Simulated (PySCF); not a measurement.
# `N[c-]12->[Hf+]345([Cl])([Cl])([Cl])<-[cH]([cH]->3[cH]->41)[cH]->52`, C5H6Cl3HfN: shieldings with and without spin–orbit coupling

Bonds: Hf1-C2, Hf1-C4, Hf1-C5, Hf1-C6, Hf1-C7, Hf1-Cl14, Hf1-Cl15, Hf1-Cl16, C2-N3, C2-C4, C2-C7, C4-C5, C5-C6, C6-C7. N3 carries H8, H9; C4 carries H10; C5 carries H11; C6 carries H12; C7 carries H13.

Method: GIAO shieldings at PBE0/pcSseg-1 (x2c-TZVPall-2c with s functions decontracted on Hf, pcSseg-1 with s functions decontracted on Cl), gas phase, Gaussian nuclear model, structure from PBE0-D3(BJ)/def2-SVP; PySCF integrals, density fitting.

Equivalent atoms are averaged.

Isotropic shieldings, spin-free X2C:
```tsv
atoms	σ (ppm)
Hf1	4506
Cl14/Cl15/Cl16	595.8
N3	196.1
C2	42.9
C4/C7	84.6
C5/C6	70.1
H8/H9	27.77
H10/H13	25.60
H11/H12	25.21
```

Question: What does spin–orbit coupling add to each value?

Answer: 
```tsv
atoms	place against the nearest atom past Zn	spin change	σ, full (ppm)
Hf1	itself	+3172	7678
Cl14/Cl15/Cl16	bonded	+33.4	629.2
N3	2 bonds away	-0.2	195.9
C2	bonded	-0.3	42.6
C4/C7	bonded	+0.3	85.0
C5/C6	bonded	-0.7	69.4
H8/H9	3 bonds away	+0.05	27.81
H10/H13	2 bonds away	+0.02	25.63
H11/H12	2 bonds away	+0.07	25.29
```

Spin change: spin–orbit X2C less spin-free X2C; at a heavy nucleus it also holds the spin-dependent field terms, which shield all compounds of the element alike (a few ppm at F already). Among H and C the largest spin change is at C5/C6 (bonded): deshielded by 0.7 ppm, so its chemical shift rises against a spin-free estimate.

Question: How much does spin–orbit coupling lower the total energy, and what happens to the HOMO–LUMO gap?

Answer: With screened-nuclear spin–orbit coupling the energy falls by 267.2 eV, nearly all of it in the cores of the heavy atoms; the gap goes from 5.15 to 5.11 eV.

Time and hardware: of two timed runs behind this (inputs of 16 atoms), the shorter took 11 min of wall time and the longer 41 min, on one thread of Arm Neoverse N1. The hosts were shared with other jobs.
